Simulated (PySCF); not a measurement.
PySCF input for C₂H₇BFNO, SMILES NB(F)COC, HF/def2-TZVP. Coordinates come from a r2SCAN-D4/def2-SVP optimisation. This is a generated structure with no PubChem entry under its InChIKey; it may be hypothetical. The values are those of a single conformer.

```python
import numpy as np
from pyscf import gto, scf, dft, lo
from pyscf.data import radii
from pyscf.prop.polarizability import rks as pol

mol = gto.M(
    atom='''
    C     2.04751390    0.69776865    0.08522059
    O     1.24843417    0.16125254   -0.93452048
    C     0.36416201   -0.84613262   -0.45144995
    B    -0.94501173   -0.25139292    0.21558271
    N    -1.27038990    1.09608707    0.06340130
    F    -1.76036737   -1.06594579    0.91404889
    H     2.71423564   -0.06907765    0.53192036
    H     2.67252036    1.48791849   -0.35687294
    H     1.44318200    1.13939241    0.90499506
    H     0.89119077   -1.54496738    0.23346495
    H     0.07014221   -1.45886805   -1.32438892
    H    -2.10654201    1.52684077    0.43769705
    H    -0.68116334    1.69679230   -0.50143803
    ''',
    basis='def2-TZVP',
    charge=0,
    spin=0,
    max_memory=1600,
    verbose=4,
)
mf = scf.RHF(mol).density_fit(auxbasis='def2-universal-jkfit')
mf.conv_tol = 1e-10
mf.max_cycle = 100
mf.kernel()
mf.analyze()

dm = mf.make_rdm1()
dma, dmb = (dm[0], dm[1]) if dm.ndim == 3 else (dm / 2, dm / 2)
S, Zs, sl = mol.intor('int1e_ovlp'), mol.atom_charges(), mol.aoslice_by_atom()[:, 2:]
def atom_sum(d, blocks=sl):
    return np.array([d[p0:p1].sum() for p0, p1 in blocks])
pop = {'Mulliken': (atom_sum(np.diag(dma @ S)), atom_sum(np.diag(dmb @ S)))}
for name, c in (('lowdin', lo.orth_ao(mol, 'lowdin', pre_orth_ao=None)), ('meta_lowdin', lo.orth_ao(mol, 'meta_lowdin'))):
    c = S @ c
    pop[name] = (atom_sum(np.diag(c.T @ dma @ c)), atom_sum(np.diag(c.T @ dmb @ c)))
orbo = mf.mo_coeff[:, mf.mo_occ > 0]
c = S @ lo.vec_lowdin(lo.iao.iao(mol, orbo), S)
ref = lo.iao.reference_mol(mol).aoslice_by_atom()[:, 2:]
pop['IAO'] = (atom_sum(np.diag(c.T @ dma @ c), ref), atom_sum(np.diag(c.T @ dmb @ c), ref))
for name, (a, b) in pop.items():
    print(name, 'charges', (Zs - a - b).round(4), 'spin', (a - b).round(4))
PS, RS = (dma + dmb) @ S, (dma - dmb) @ S
mayer = np.array([[(PS[a:b, c:d] * PS[c:d, a:b].T + RS[a:b, c:d] * RS[c:d, a:b].T).sum() for c, d in sl] for a, b in sl])
c = S @ lo.orth_ao(mol, 'lowdin', pre_orth_ao=None)
wa, wb = c.T @ dma @ c, c.T @ dmb @ c
wiberg = np.array([[2 * (wa[a:b, e:f]**2 + wb[a:b, e:f]**2).sum() for e, f in sl] for a, b in sl])
for i in range(mol.natm):
    for j in range(i):
        if max(mayer[i, j], wiberg[i, j]) > 0.1:
            print(f'bond order {mol.atom_symbol(j)}{j + 1}-{mol.atom_symbol(i)}{i + 1}: Mayer {mayer[i, j]:.3f}, Wiberg (Lowdin) {wiberg[i, j]:.3f}')
# multipoles about the centre of nuclear charge
Zn = np.array([gto.charge(mol.atom_pure_symbol(i)) for i in range(mol.natm)])
O = Zn @ mol.atom_coords() / Zn.sum()
R = mol.atom_coords() - O
with mol.with_common_orig(O):
    r, rr = mol.intor('int1e_r'), mol.intor('int1e_rr').reshape(3, 3, mol.nao, mol.nao)
dip = (Zs @ R - np.einsum('xij,ij->x', r, dma + dmb)) * 2.541746473
q2 = np.einsum('a,ax,ay->xy', Zs, R, R) - np.einsum('xyij,ij->xy', rr, dma + dmb)
quad = (1.5 * q2 - 0.5 * np.trace(q2) * np.eye(3)) * 1.3450342
print('dipole / D', dip.round(4), 'traceless quadrupole (Buckingham) / D A', quad.round(4))
# charges fitted to the electrostatic potential on shells of 1.4 to 2.0 van der Waals radii
rv = radii.VDW[Zn]
leb = dft.LebedevGrid.MakeAngularGrid(50)[:, :3]
pts = np.vstack([p for s in (1.4, 1.6, 1.8, 2.0) for i in range(mol.natm) for p in [mol.atom_coord(i) + s * rv[i] * leb]
                 for p in [p[(np.linalg.norm(p[:, None] - mol.atom_coords(), axis=2) >= s * rv - 1e-6).all(1)]]])
A = 1 / np.linalg.norm(pts[:, None] - mol.atom_coords(), axis=2)
V = A @ Zs - np.hstack([np.einsum('gij,ij->g', mol.intor('int1e_grids', grids=p), dma + dmb) for p in np.array_split(pts, 40)])
n = mol.natm
esp = np.linalg.solve(np.block([[A.T @ A, np.ones((n, 1))], [np.ones((1, n)), np.zeros((1, 1))]]), np.r_[A.T @ V, mol.charge])[:n]
print('ESP charges', esp.round(4))
p = pol.Polarizability(mf)
p.max_cycle_cphf = 60
try:
    alpha = p.polarizability()
except RuntimeError as err:
    print('polarisability failed:', err)
```

Output:

```
PySCF version 2.14.0

[INPUT] verbose = 4
[INPUT] num. atoms = 13
[INPUT] num. electrons = 48
[INPUT] charge = 0
[INPUT] spin (= nelec alpha-beta = 2S) = 0
[INPUT] symmetry False subgroup None
[INPUT] Mole.unit = angstrom
[INPUT] Symbol           X                Y                Z      unit          X                Y                Z       unit  Magmom
[INPUT]  1 C      2.047513900000   0.697768650000   0.085220590000 AA    3.869240507240   1.318591646807   0.161043575274 Bohr   0.0
[INPUT]  2 O      1.248434170000   0.161252540000  -0.934520480000 AA    2.359198665849   0.304723137490  -1.765987764997 Bohr   0.0
[INPUT]  3 C      0.364162010000  -0.846132620000  -0.451449950000 AA    0.688166463871  -1.598958916861  -0.853116764449 Bohr   0.0
[INPUT]  4 B     -0.945011730000  -0.251392920000   0.215582710000 AA   -1.785813354201  -0.475063768455   0.407392279092 Bohr   0.0
[INPUT]  5 N     -1.270389900000   1.096087070000   0.063401300000 AA   -2.400688982414   2.071304370977   0.119811092941 Bohr   0.0
[INPUT]  6 F     -1.760367370000  -1.065945790000   0.914048890000 AA   -3.326612207921  -2.014345606733   1.727302066563 Bohr   0.0
[INPUT]  7 H      2.714235640000  -0.069077650000   0.531920360000 AA    5.129161997134  -0.130537839829   1.005183800480 Bohr   0.0
[INPUT]  8 H      2.672520360000   1.487918490000  -0.356872940000 AA    5.050331542724   2.811758441776  -0.674392117868 Bohr   0.0
[INPUT]  9 H      1.443182000000   1.139392410000   0.904995060000 AA    2.727218727902   2.153139603308   1.710192807484 Bohr   0.0
[INPUT] 10 H      0.891190770000  -1.544967380000   0.233464950000 AA    1.684106480040  -2.919565219587   0.441184815185 Bohr   0.0
[INPUT] 11 H      0.070142210000  -1.458868050000  -1.324388920000 AA    0.132549566672  -2.756861066378  -2.502732341209 Bohr   0.0
[INPUT] 12 H     -2.106542010000   1.526840770000   0.437697050000 AA   -3.980787468791   2.885310891120   0.827127550030 Bohr   0.0
[...]
MO #216 energy= 7.78197544071392   occ= 0
MO #217 energy= 7.97613519940012   occ= 0
MO #218 energy= 9.01503570663186   occ= 0
MO #219 energy= 9.09005927196144   occ= 0
MO #220 energy= 9.39509272529263   occ= 0
MO #221 energy= 9.53897386431012   occ= 0
MO #222 energy= 9.60468359765246   occ= 0
MO #223 energy= 16.5970777237128   occ= 0
MO #224 energy= 23.4080405267711   occ= 0
MO #225 energy= 23.5371522171915   occ= 0
MO #226 energy= 33.1908499521044   occ= 0
MO #227 energy= 45.6291365459394   occ= 0
MO #228 energy= 58.9905535595062   occ= 0
 ** Mulliken pop on meta-lowdin orthogonal AOs  **
 ** Mulliken pop  **
pop of  0 C 1s            1.99999
pop of  0 C 2s            1.00751
pop of  0 C 3s            0.00348
pop of  0 C 4s            0.00135
pop of  0 C 5s            0.00008
pop of  0 C 2px           0.99385
pop of  0 C 2py           1.05784
pop of  0 C 2pz           0.93432
pop of  0 C 3px           0.00375
pop of  0 C 3py           0.00322
pop of  0 C 3pz           0.00575
pop of  0 C 4px           0.00053
pop of  0 C 4py           0.00049
pop of  0 C 4pz           0.00049
pop of  0 C 3dxy          0.00351
pop of  0 C 3dyz          0.00352
pop of  0 C 3dz^2         0.00170
pop of  0 C 3dxz          0.00421
pop of  0 C 3dx2-y2       0.00185
pop of  0 C 4dxy          0.00026
pop of  0 C 4dyz          0.00017
pop of  0 C 4dz^2         0.00023
pop of  0 C 4dxz          0.00021
pop of  0 C 4dx2-y2       0.00008
pop of  0 C 4f-3          0.00007
pop of  0 C 4f-2          0.00174
pop of  0 C 4f-1          0.00010
pop of  0 C 4f+0          0.00003
pop of  0 C 4f+1          0.00042
pop of  0 C 4f+2          0.00007
pop of  0 C 4f+3          0.00025
pop of  1 O 1s            1.99999
pop of  1 O 2s            1.61903
pop of  1 O 3s            0.00434
pop of  1 O 4s            0.00076
pop of  1 O 5s            0.00004
pop of  1 O 2px           1.57477
pop of  1 O 2py           1.60305
pop of  1 O 2pz           1.62896
pop of  1 O 3px           0.00607
pop of  1 O 3py           0.00602
pop of  1 O 3pz           0.00367
pop of  1 O 4px           0.00103
pop of  1 O 4py           0.00101
pop of  1 O 4pz           0.00125
pop of  1 O 3dxy          0.00180
pop of  1 O 3dyz          0.00250
pop of  1 O 3dz^2         0.00237
pop of  1 O 3dxz          0.00314
pop of  1 O 3dx2-y2       0.00016
pop of  1 O 4dxy          0.00013
pop of  1 O 4dyz          0.00007
pop of  1 O 4dz^2         0.00013
pop of  1 O 4dxz          0.00009
pop of  1 O 4dx2-y2       0.00010
pop of  1 O 4f-3          0.00016
pop of  1 O 4f-2          0.00029
pop of  1 O 4f-1          0.00004
pop of  1 O 4f+0          0.00003
pop of  1 O 4f+1          0.00010
pop of  1 O 4f+2          0.00002
pop of  1 O 4f+3          0.00018
pop of  2 C 1s            1.99999
pop of  2 C 2s            1.00004
pop of  2 C 3s            0.00288
pop of  2 C 4s            0.00142
pop of  2 C 5s            0.00007
pop of  2 C 2px           1.01852
pop of  2 C 2py           0.93937
pop of  2 C 2pz           1.08578
pop of  2 C 3px           0.00369
pop of  2 C 3py           0.00393
pop of  2 C 3pz           0.00324
pop of  2 C 4px           0.00061
pop of  2 C 4py           0.00063
pop of  2 C 4pz           0.00067
pop of  2 C 3dxy          0.00321
pop of  2 C 3dyz          0.00286
pop of  2 C 3dz^2         0.00138
pop of  2 C 3dxz          0.00238
pop of  2 C 3dx2-y2       0.00326
pop of  2 C 4dxy          0.00041
pop of  2 C 4dyz          0.00048
pop of  2 C 4dz^2         0.00029
pop of  2 C 4dxz          0.00037
pop of  2 C 4dx2-y2       0.00014
pop of  2 C 4f-3          0.00027
pop of  2 C 4f-2          0.00125
pop of  2 C 4f-1          0.00045
pop of  2 C 4f+0          0.00011
pop of  2 C 4f+1          0.00006
pop of  2 C 4f+2          0.00018
pop of  2 C 4f+3          0.00031
pop of  3 B 1s            1.99990
pop of  3 B 2s            0.68665
pop of  3 B 3s            0.00666
pop of  3 B 4s            0.00029
pop of  3 B 5s            0.00119
pop of  3 B 2px           0.61929
pop of  3 B 2py           0.63998
pop of  3 B 2pz           0.44885
pop of  3 B 3px           0.00926
pop of  3 B 3py           0.01141
pop of  3 B 3pz           0.00612
pop of  3 B 4px           0.00080
pop of  3 B 4py           0.00164
pop of  3 B 4pz           0.00057
pop of  3 B 3dxy          0.00347
pop of  3 B 3dyz          0.00551
pop of  3 B 3dz^2         0.00266
pop of  3 B 3dxz          0.00163
pop of  3 B 3dx2-y2       0.00412
pop of  3 B 4dxy          0.00096
pop of  3 B 4dyz          0.00050
pop of  3 B 4dz^2         0.00040
pop of  3 B 4dxz          0.00057
pop of  3 B 4dx2-y2       0.00070
pop of  3 B 4f-3          0.00053
pop of  3 B 4f-2          0.00047
pop of  3 B 4f-1          0.00041
pop of  3 B 4f+0          0.00025
pop of  3 B 4f+1          0.00043
pop of  3 B 4f+2          0.00056
pop of  3 B 4f+3          0.00035
pop of  4 N 1s            1.99999
pop of  4 N 2s            1.23794
pop of  4 N 3s            0.00167
pop of  4 N 4s            0.00157
pop of  4 N 5s            0.00002
pop of  4 N 2px           1.35782
pop of  4 N 2py           1.34539
pop of  4 N 2pz           1.54934
pop of  4 N 3px           0.00660
pop of  4 N 3py           0.00231
pop of  4 N 3pz           0.01332
pop of  4 N 4px           0.00133
pop of  4 N 4py           0.00104
pop of  4 N 4pz           0.00075
pop of  4 N 3dxy          0.00142
pop of  4 N 3dyz          0.00090
pop of  4 N 3dz^2         0.00101
pop of  4 N 3dxz          0.00185
pop of  4 N 3dx2-y2       0.00151
pop of  4 N 4dxy          0.00025
pop of  4 N 4dyz          0.00015
pop of  4 N 4dz^2         0.00008
pop of  4 N 4dxz          0.00005
pop of  4 N 4dx2-y2       0.00010
pop of  4 N 4f-3          0.00062
pop of  4 N 4f-2          0.00059
pop of  4 N 4f-1          0.00028
pop of  4 N 4f+0          0.00032
pop of  4 N 4f+1          0.00021
pop of  4 N 4f+2          0.00017
pop of  4 N 4f+3          0.00029
pop of  5 F 1s            1.99999
pop of  5 F 2s            1.77726
pop of  5 F 3s            0.00205
pop of  5 F 4s            0.00090
pop of  5 F 5s            0.00001
pop of  5 F 2px           1.86129
pop of  5 F 2py           1.87101
pop of  5 F 2pz           1.85738
pop of  5 F 3px           0.00227
pop of  5 F 3py           0.00280
pop of  5 F 3pz           0.00115
pop of  5 F 4px           0.00114
pop of  5 F 4py           0.00113
pop of  5 F 4pz           0.00117
pop of  5 F 3dxy          0.00241
pop of  5 F 3dyz          0.00182
pop of  5 F 3dz^2         0.00097
pop of  5 F 3dxz          0.00174
pop of  5 F 3dx2-y2       0.00083
pop of  5 F 4dxy          0.00031
pop of  5 F 4dyz          0.00023
pop of  5 F 4dz^2         0.00010
pop of  5 F 4dxz          0.00023
pop of  5 F 4dx2-y2       0.00009
pop of  5 F 4f-3          0.00006
pop of  5 F 4f-2          0.00014
pop of  5 F 4f-1          0.00003
pop of  5 F 4f+0          0.00004
pop of  5 F 4f+1          0.00003
pop of  5 F 4f+2          0.00002
pop of  5 F 4f+3          0.00005
pop of  6 H 1s            0.91619
pop of  6 H 2s            0.00466
pop of  6 H 3s            0.00191
pop of  6 H 2px           0.00065
pop of  6 H 2py           0.00084
pop of  6 H 2pz           0.00028
pop of  7 H 1s            0.88863
pop of  7 H 2s            0.00571
pop of  7 H 3s            0.00205
pop of  7 H 2px           0.00051
pop of  7 H 2py           0.00074
pop of  7 H 2pz           0.00034
pop of  8 H 1s            0.91727
pop of  8 H 2s            0.00444
pop of  8 H 3s            0.00191
pop of  8 H 2px           0.00059
pop of  8 H 2py           0.00033
pop of  8 H 2pz           0.00095
pop of  9 H 1s            0.90786
pop of  9 H 2s            0.00454
pop of  9 H 3s            0.00187
pop of  9 H 2px           0.00044
pop of  9 H 2py           0.00073
pop of  9 H 2pz           0.00050
pop of  10 H 1s           0.87863
pop of  10 H 2s           0.00509
pop of  10 H 3s           0.00195
pop of  10 H 2px          0.00009
pop of  10 H 2py          0.00049
pop of  10 H 2pz          0.00094
pop of  11 H 1s           0.74551
pop of  11 H 2s           0.00659
pop of  11 H 3s           0.00368
pop of  11 H 2px          0.00103
pop of  11 H 2py          0.00028
pop of  11 H 2pz          0.00099
pop of  12 H 1s           0.73433
pop of  12 H 2s           0.00595
pop of  12 H 3s           0.00378
pop of  12 H 2px          0.00076
pop of  12 H 2py          0.00050
pop of  12 H 2pz          0.00124
 [note: PySCF takes these on meta-Lowdin orbitals]
 ** Mulliken atomic charges  **
charge of    0C =     -0.03105
charge of    1O =     -0.46129
charge of    2C =     -0.07826
charge of    3B =      0.54388
charge of    4N =     -0.52887
charge of    5F =     -0.38864
charge of    6H =      0.07548
charge of    7H =      0.10201
charge of    8H =      0.07451
charge of    9H =      0.08406
charge of   10H =      0.11281
charge of   11H =      0.24192
charge of   12H =      0.25344
Dipole moment(X, Y, Z, Debye):  0.42934,  1.56816,  0.39013
Mulliken charges [-0.1245 -0.4201 -0.0758  0.5452 -0.6114 -0.3754  0.0983  0.1152  0.0988
  0.0996  0.1129  0.2589  0.2783] spin [0. 0. 0. 0. 0. 0. 0. 0. 0. 0. 0. 0. 0.]
lowdin charges [-0.3278  0.0927 -0.2341 -0.7674  0.0388  0.2373  0.0968  0.1039  0.0997
  0.1374  0.1472  0.1827  0.1926] spin [0. 0. 0. 0. 0. 0. 0. 0. 0. 0. 0. 0. 0.]
meta_lowdin charges [-0.0311 -0.4613 -0.0783  0.5439 -0.5289 -0.3886  0.0755  0.102   0.0745
  0.0841  0.1128  0.2419  0.2534] spin [0. 0. 0. 0. 0. 0. 0. 0. 0. 0. 0. 0. 0.]
IAO charges [-0.1075 -0.464  -0.1699  0.6464 -0.6465 -0.409   0.1015  0.132   0.0989
  0.1111  0.1429  0.2768  0.2874] spin [0. 0. 0. 0. 0. 0. 0. 0. 0. 0. 0. 0. 0.]
bond order C1-O2: Mayer 0.922, Wiberg (Lowdin) 1.514
bond order C1-C3: Mayer 0.004, Wiberg (Lowdin) 0.194
bond order O2-C3: Mayer 0.887, Wiberg (Lowdin) 1.396
bond order O2-B4: Mayer 0.007, Wiberg (Lowdin) 0.141
bond order C3-B4: Mayer 1.013, Wiberg (Lowdin) 1.177
bond order C3-N5: Mayer -0.029, Wiberg (Lowdin) 0.114
bond order B4-N5: Mayer 1.312, Wiberg (Lowdin) 1.828
bond order B4-F6: Mayer 1.025, Wiberg (Lowdin) 1.939
bond order C1-H7: Mayer 0.989, Wiberg (Lowdin) 0.939
bond order C1-H8: Mayer 0.986, Wiberg (Lowdin) 0.942
bond order C1-H9: Mayer 0.984, Wiberg (Lowdin) 0.929
bond order C3-H10: Mayer 0.977, Wiberg (Lowdin) 0.842
bond order B4-H10: Mayer 0.005, Wiberg (Lowdin) 0.111
bond order C3-H11: Mayer 0.967, Wiberg (Lowdin) 0.838
bond order B4-H11: Mayer 0.013, Wiberg (Lowdin) 0.122
bond order B4-H12: Mayer 0.019, Wiberg (Lowdin) 0.133
bond order N5-H12: Mayer 0.912, Wiberg (Lowdin) 0.900
bond order B4-H13: Mayer 0.018, Wiberg (Lowdin) 0.138
bond order N5-H13: Mayer 0.903, Wiberg (Lowdin) 0.885
dipole / D [0.4293 1.5682 0.3901] traceless quadrupole (Buckingham) / D A [[ 0.3094 -4.9811  5.1401]
 [-4.9811  3.9464  2.5331]
 [ 5.1401  2.5331 -4.2558]]
ESP charges [-0.1534 -0.2737 -0.3238  0.8173 -1.0905 -0.375   0.1037  0.1028  0.0834
  0.1252  0.1388  0.433   0.4123]
Isotropic polarizability 46.1595036144
Polarizability anisotropy 8.82475187212
```

Self-consistency was reached.
